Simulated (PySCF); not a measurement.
Method: PySCF with B3LYP-D3(BJ)/def2-TZVP // r2SCAN-D4/def2-SVP. Gas-phase values, no solvent. One relaxed conformer stands for a flexible species; it need not be the lowest. B3LYP has the VWN-RPA correlation part, as in Gaussian. 

Reference species: [W(NH2)5(CH3)] (neutral, multiplicity 1).

```yaml
coordination_number: 6
mean_distance_from_the_central_atom_to_its_bonded_neighbours: 2.036 Å
HOMO–LUMO gap: 4.47 eV
LUMO: -1.61 eV
```

Changed species: [W(NH2)6] (0 of 6 NH2 replaced by CH3; the reference has 1 of 6 NH2 replaced by CH3).

Problem. What does the change do to the coordination number, mean distance from the central atom to its bonded neighbours, HOMO–LUMO gap and LUMO?

Solution. the coordination number stays essentially unchanged; the mean distance from the central atom to its bonded neighbours decreases by 0.025 Å, to 2.011 Å; the HOMO–LUMO gap rises by 0.39 eV, to 4.86 eV; the LUMO goes up by 0.32 eV, to -1.29 eV.
